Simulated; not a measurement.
Cost against result

Saddle point of C2H7AlO2, singlet (C₂H₇AlO₂ ([CH3][O][AlH][O][CH3]) → CH₃AlO ([CH2]1[O][AlH]1) + CH₄O ([CH3][OH]) (still joined by a long Al–O bond); bonds formed: Al1–C5, O2–H6; bonds broken: C5–H6; bonds weakened to dative contacts: Al1–O2), PBE0-D4/def2-TZVP structure:

```
12
angstrom
Al -0.7958 -0.3552 -1.1129
O 0.8096 -0.6116 -0.1890
C 0.9616 -1.0891 1.1452
O -1.7686 0.6990 -0.1741
C -0.6270 1.5445 -0.5627
H 0.6365 0.4918 -0.3132
H -1.1066 -1.3868 -2.2509
H 1.9785 -0.8882 1.4843
H 0.2454 -0.6057 1.8147
H 0.7917 -2.1669 1.1514
H -0.9075 2.2989 -1.3032
H -0.2179 2.0692 0.3103
```

Barriers are electronic and count from the start structure reached by relaxing down the imaginary mode.

Basis: as named in each row; cores frozen in the correlated methods. B3LYP uses VWN-RPA correlation. Extrapolation: Hartree–Fock as exp(−7.88 √X), correlation as X^−2.97.

Times are rough, for one single point on 8 threads of a shared host (Arm Neoverse V2).

The estimate by CCSD(T) at an estimated basis limit (MP2 extrapolated from triple and quadruple zeta, plus CCSD(T) − MP2 in triple zeta) is 288.5 kJ/mol.

| method | basis | time (s) | barrier (kJ/mol) | method less estimate |
| --- | --- | --- | --- | --- |
| HF | STO-3G | under 1 | 351.8 | 63.4 |
| PBE-D4 | STO-3G | under 1 | 189.8 | -98.7 |
| SPW92 | def2-SVP | under 1 | 228.8 | -59.7 |
| B3LYP-D4 | 6-31G | under 1 | 314.1 | 25.6 |
| PBE-D4 | def2-SVP | under 1 | 250.6 | -37.9 |
| PBE0-D4 | def2-SVP | under 1 | 273.5 | -14.9 |
| SPW92 | def2-TZVPP | under 1 | 233.8 | -54.6 |
| PBE-D4 | def2-TZVPP | 1 | 253.8 | -34.6 |
| BLYP-D4 | def2-TZVPP | 1 | 278.6 | -9.8 |
| BHLYP-D4 | def2-TZVPP | 1 | 318.2 | 29.7 |
| PBE0-D4 | def2-TZVPP | 1 | 274.1 | -14.4 |
| B3LYP-D4 | def2-TZVPP | 1 | 293.5 | 5.0 |
| CAM-B3LYP-D4 | def2-TZVPP | 2 | 298.4 | 9.9 |
| wB97M-V | def2-SVP | 2 | 281.2 | -7.3 |
| r2SCAN-D4 | def2-TZVPP | 2 | 269.8 | -18.6 |
| r2SCAN0-D4 | def2-TZVPP | 2 | 284.4 | -4.0 |
| CCSD(T) | def2-SVP | 3 | 300.1 | 11.7 |
| B2PLYP | def2-TZVPP | 3 | 295.7 | 7.3 |
| PBE-QIDH | def2-TZVPP | 3 | 287.5 | -0.9 |
| RPA on PBE | def2-TZVPP | 3 | 286.0 | -2.4 |
| wB97X-V | def2-TZVPP | 4 | 289.2 | 0.7 |
| wB97M-V | def2-TZVPP | 4 | 284.2 | -4.3 |
| B97M-V | def2-TZVPP | 4 | 288.1 | -0.3 |
| MP2 | def2-QZVPP | 11 | 285.7 | -2.8 |
| CCSD(T) | def2-TZVPP | 78 | 290.5 | 2.0 |

All methods are single points on the PBE0-D4 structures.

T1 diagnostic: at most 0.015.

Labels in which every atom is bracketed show which atoms are joined, not bond orders.
